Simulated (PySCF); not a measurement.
cyclopentadiene (C5H6), singlet, geometry from GFN2-xTB; CASSCF(4,5)/STO-3G in PySCF.

Starting point, a job that works:

Here is a job for PySCF.
```python
from pyscf import gto, scf, mcscf
import numpy

mol = gto.Mole()
mol.atom = '''
    C    -0.95666405    0.73882514   -0.18355562
    C     0.31829944    1.14612226   -0.14533637
    C     1.20801781   -0.02806340    0.09759991
    C     0.23763503   -1.15903715    0.19025223
    C    -1.00677532   -0.69321258    0.02492260
    H    -1.82611443    1.35186730   -0.34171327
    H     0.69026938    2.14712785   -0.26500233
    H     1.78876198    0.08526654    1.01565537
    H     1.92268715   -0.17148703   -0.71579463
    H     0.53900127   -2.17568497    0.36431933
    H    -1.91768276   -1.26489533    0.03923901
'''
mol.basis = 'sto-3g'
mol.verbose = 4
mol.build()

mf = scf.RHF(mol)
mf.kernel()
mc = mcscf.CASSCF(mf, 5, 4)
mc.fix_spin_(ss=0.0)
mc.kernel()
occ = numpy.linalg.eigvalsh(mc.fcisolver.make_rdm1(mc.ci, mc.ncas, mc.nelecas))[::-1]
ss = mc.fcisolver.spin_square(mc.ci, mc.ncas, mc.nelecas)[0]
print('natural occupations', occ.round(4), ' <S^2>', round(ss, 4))
```

It converges to -190.53574 Eh.

Edit:
```diff
 mf.kernel()
-mc = mcscf.CASSCF(mf, 5, 4)
+mc = mcscf.CASSCF(mf, 4, 5)
 mc.fix_spin_(ss=0.0)
```

Task: What does the program do after this edit?

Result: The numbers of orbitals and electrons are swapped; PySCF takes orbitals first. The run stops with an error: `AssertionError`.

Edit:
```diff
 mf.kernel()
-mc = mcscf.CASSCF(mf, 5, 4)
+mc = mcscf.CASSCF(mf, 5, 5)
 mc.fix_spin_(ss=0.0)
```

Task: What happens when this is run?

Result: The active electrons leave an odd number for the core. The run stops with an error: `AssertionError`.
